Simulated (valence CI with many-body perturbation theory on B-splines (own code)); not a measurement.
**Bh²⁴⁺: electric-dipole lines**

Computed by valence CI with perturbative core correlation (CI+MBPT): five valence electrons over a frozen Dirac-Fock core [Xe] 4f14 5d10, radial functions for each j: 7 s, 7 p, 7 d, 7 f, 4 g, 2 h, with the one-electron correlation potential Σ1, the two-electron term Σ2, the three-electron term Σ3, Breit, model QED; selected CI, second order for the rest, scaled by the run's own slope (own B-spline code, finite nucleus).

No measured spectrum was set against this ion. As an estimate, terms of the open shell hold to a few per cent of their energy, and close levels can change places; configurations with another count of f electrons can be misplaced by thousands of cm⁻¹. Among the levels kept, up to 1000 cm⁻¹ of a level comes from second order outside the variational space, and about a tenth of that is noise between levels of different J, which matters for small intervals. The start configuration was taken from a lighter ion of the sequence.

Lines 201 to 250 of 554 in falling wavelength, among levels below 245700 cm⁻¹, chosen from the strongest by gf and those to the six lowest levels. Wavelengths and rates use the calculated energies, so an error of 2000 cm⁻¹ moves a line at 107.3 nm by 2.1 % and its rate by three times that or more. Electric multipoles are in the length gauge, E1 and E2 with the static RPA response of the core. Weak lines are less certain than strong ones. Lines between different terms over intervals too small for the method are left out, as are lines whose strength nearly cancels. Where a level lies close to another of its J and parity, the split of strength between their lines is uncertain. The highest levels of a list are the least certain.

Levels are named by their leading jj configuration (3d3/2^4 stands for four electrons in 3d with j = 3/2), which in mixed levels can hold well under half, so a name can repeat and another be missing. Letters in brackets count levels of one name in rising energy.

```csv
λ vac (nm),Upper,Lower,A (s⁻¹),S (a.u.) with core polarisation,S without
107.3,(5f5/2^2 5f7/2^2 6s) J=9/2 [k],(5f5/2 5f7/2^2 6s^2) J=11/2 [b],5.42e+04,3.30e-04,4.86e-04
107.3,(5f5/2^3 5f7/2 6s) J=5/2 [a],(5f5/2^3 6s^2) J=3/2,4.31e+04,1.58e-04,2.32e-04
106.8,(5f5/2^4 5f7/2) J=11/2 [a],(5f5/2^3 5f7/2 6s) J=11/2 [b],1.26e+05,9.12e-04,1.33e-03
106.8,(5f5/2^3 5f7/2 6s) J=7/2 [e],(5f5/2^2 5f7/2 6s^2) J=7/2 [a],4.36e+04,2.10e-04,3.07e-04
106.4,(5f5/2^4 5f7/2) J=1/2,(5f5/2^3 5f7/2 6s) J=3/2 [a],1.63e+05,1.94e-04,2.76e-04
106.2,(5f5/2^2 5f7/2^2 6s) J=9/2 [g],(5f5/2 5f7/2^2 6s^2) J=9/2 [a],4.96e+04,2.93e-04,4.29e-04
105.6,(5f5/2^4 5f7/2) J=15/2,(5f5/2^3 5f7/2 6s) J=15/2 [a],3.54e+04,3.29e-04,4.77e-04
105.5,(5f5/2^4 5f7/2) J=5/2 [b],(5f5/2^3 5f7/2 6s) J=3/2 [c],4.04e+05,1.40e-03,2.06e-03
105.4,(5f5/2^2 5f7/2^2 6s) J=5/2 [l],(5f5/2 5f7/2^2 6s^2) J=3/2 [b],1.72e+05,5.96e-04,8.74e-04
105.2,(5f5/2^3 5f7/2 6s) J=3/2 [b],(5f5/2^3 6s^2) J=5/2,1.27e+05,2.92e-04,4.15e-04
105.1,(5f5/2^4 5f7/2) J=11/2 [b],(5f5/2^3 5f7/2 6s) J=9/2 [d],2.52e+05,1.73e-03,2.48e-03
104.9,(5f5/2^2 5f7/2^2 6s) J=7/2 [c],(5f5/2^2 5f7/2 6s^2) J=9/2 [b],4.57e+04,2.08e-04,3.03e-04
104.7,(5f5/2 5f7/2^3 6s) J=11/2 [a],(5f5/2 5f7/2^2 6s^2) J=11/2 [b],5.31e+04,3.61e-04,5.23e-04
104.7,(5f5/2^3 5f7/2 6s) J=9/2 [f],(5f5/2^2 5f7/2 6s^2) J=11/2 [b],1.36e+05,7.69e-04,1.12e-03
104.5,(5f5/2^2 5f7/2^2 6s) J=3/2 [g],(5f5/2 5f7/2^2 6s^2) J=1/2,1.10e+05,2.47e-04,3.64e-04
104.4,(5f5/2^2 5f7/2^2 6s) J=7/2 [j],(5f5/2 5f7/2^2 6s^2) J=5/2 [a],1.30e+05,5.85e-04,8.66e-04
104.2,(5f5/2^3 5f7/2 6s) J=7/2 [e],(5f5/2^2 5f7/2 6s^2) J=5/2 [a],7.60e+04,3.39e-04,4.94e-04
103.6,(5f5/2 5f7/2^3 6s) J=1/2,(5f5/2 5f7/2^2 6s^2) J=1/2,2.46e+05,2.70e-04,3.96e-04
103.6,(5f5/2^2 5f7/2^2 6s) J=5/2 [a],(5f5/2^2 5f7/2 6s^2) J=5/2 [a],1.33e+05,4.38e-04,6.42e-04
103.5,(5f5/2^2 5f7/2^2 6s) J=9/2 [j],(5f5/2 5f7/2^2 6s^2) J=9/2 [b],8.29e+04,4.53e-04,6.63e-04
103.5,(5f5/2^2 5f7/2^2 6s) J=9/2 [h],(5f5/2 5f7/2^2 6s^2) J=7/2 [a],5.20e+04,2.84e-04,4.12e-04
103.4,(5f5/2^2 5f7/2^2 6s) J=5/2 [j],(5f5/2 5f7/2^2 6s^2) J=5/2 [a],9.75e+04,3.19e-04,4.70e-04
103.3,(5f5/2^4 5f7/2) J=13/2,(5f5/2^3 5f7/2 6s) J=11/2 [b],5.02e+04,3.82e-04,5.60e-04
102.5,(5f5/2^3 5f7/2 6s) J=5/2 [c],(5f5/2^3 6s^2) J=5/2,1.99e+05,6.36e-04,9.32e-04
101.8,(5f5/2^2 5f7/2^2 6s) J=9/2 [i],(5f5/2 5f7/2^2 6s^2) J=11/2 [a],5.30e+04,2.76e-04,4.04e-04
101.8,(5f5/2 5f7/2^3 6s) J=17/2 [b],(5f5/2 5f7/2^2 6s^2) J=17/2,7.58e+04,7.10e-04,1.03e-03
101.7,(5f5/2^2 5f7/2^2 6s) J=15/2 [e],(5f5/2 5f7/2^2 6s^2) J=15/2,1.19e+05,9.91e-04,1.46e-03
101.5,(5f5/2^2 5f7/2^2 6s) J=9/2 [j],(5f5/2^2 5f7/2 6s^2) J=7/2 [c],1.11e+05,5.71e-04,8.30e-04
101.2,(5f5/2^4 5f7/2) J=7/2 [b],(5f5/2^3 5f7/2 6s) J=9/2 [b],4.65e+04,1.91e-04,2.75e-04
101.2,(5f5/2^2 5f7/2^2 6s) J=11/2 [i],(5f5/2 5f7/2^2 6s^2) J=9/2 [a],5.12e+04,3.14e-04,4.55e-04
100.9,(5f5/2^2 5f7/2^2 6s) J=17/2 [d],(5f5/2 5f7/2^2 6s^2) J=15/2,3.18e+05,2.91e-03,4.25e-03
100.9,(5f5/2^2 5f7/2^2 6s) J=9/2 [k],(5f5/2^2 5f7/2 6s^2) J=7/2 [c],8.07e+04,4.09e-04,6.03e-04
100.9,(5f5/2^4 5f7/2) J=7/2 [b],(5f5/2^3 5f7/2 6s) J=7/2 [b],7.64e+04,3.10e-04,4.43e-04
100.8,(5f5/2^2 5f7/2^2 6s) J=9/2 [l],(5f5/2 5f7/2^2 6s^2) J=11/2 [b],5.31e+04,2.69e-04,3.97e-04
100.7,(5f5/2^4 5f7/2) J=9/2 [a],(5f5/2^3 5f7/2 6s) J=7/2 [a],6.86e+04,3.45e-04,4.97e-04
100.4,(5f5/2 5f7/2^3 6s) J=5/2 [a],(5f5/2 5f7/2^2 6s^2) J=3/2 [b],1.05e+05,3.14e-04,4.54e-04
100.2,(5f5/2 5f7/2^3 6s) J=13/2 [c],(5f5/2 5f7/2^2 6s^2) J=11/2 [b],3.49e+04,2.43e-04,3.59e-04
100.2,(5f5/2^2 5f7/2^2 6s) J=11/2 [k],(5f5/2 5f7/2^2 6s^2) J=11/2 [b],4.28e+04,2.55e-04,3.76e-04
99.99,(5f5/2^3 5f7/2 6s) J=7/2 [d],(5f5/2^2 5f7/2 6s^2) J=9/2 [a],3.61e+04,1.43e-04,2.12e-04
99.68,(5f5/2^3 5f7/2 6s) J=13/2 [c],(5f5/2^2 5f7/2 6s^2) J=13/2,1.53e+04,1.05e-04,1.52e-04
99.61,(5f5/2^4 5f7/2) J=13/2,(5f5/2^3 5f7/2 6s) J=15/2 [a],5.96e+04,4.07e-04,5.87e-04
99.20,(5f5/2^3 5f7/2 6s) J=9/2 [e],(5f5/2^2 5f7/2 6s^2) J=9/2 [a],8.97e+04,4.32e-04,6.29e-04
98.83,(5f5/2^2 5f7/2^2 6s) J=1/2 [e],(5f5/2 5f7/2^2 6s^2) J=3/2 [b],2.91e+05,2.77e-04,4.05e-04
98.67,(5f5/2 5f7/2^3 6s) J=7/2 [a],(5f5/2^2 5f7/2 6s^2) J=7/2 [c],1.18e+05,4.48e-04,6.60e-04
98.51,(5f5/2^2 5f7/2^2 6s) J=7/2 [b],(5f5/2^2 5f7/2 6s^2) J=7/2 [b],8.86e+04,3.35e-04,4.90e-04
98.25,(5f5/2^3 5f7/2 6s) J=9/2 [d],(5f5/2^2 5f7/2 6s^2) J=11/2 [a],1.61e+04,7.52e-05,1.12e-04
97.94,(5f5/2^2 5f7/2^2 6s) J=7/2 [l],(5f5/2 5f7/2^2 6s^2) J=5/2 [b],1.21e+05,4.47e-04,6.44e-04
97.91,(5f5/2^2 5f7/2^2 6s) J=5/2 [d],(5f5/2^2 5f7/2 6s^2) J=7/2 [b],2.09e+05,5.81e-04,8.35e-04
97.77,(5f5/2^4 5f7/2) J=11/2 [b],(5f5/2^3 5f7/2 6s) J=11/2 [c],2.80e+05,1.55e-03,2.25e-03
97.28,(5f5/2 5f7/2^3 6s) J=15/2 [c],(5f5/2 5f7/2^2 6s^2) J=13/2 [b],1.25e+05,9.09e-04,1.34e-03
```

Timing: the run behind this took 31 min (wall time) on one thread of Intel Xeon at 2.3 GHz. The host was shared with other jobs.
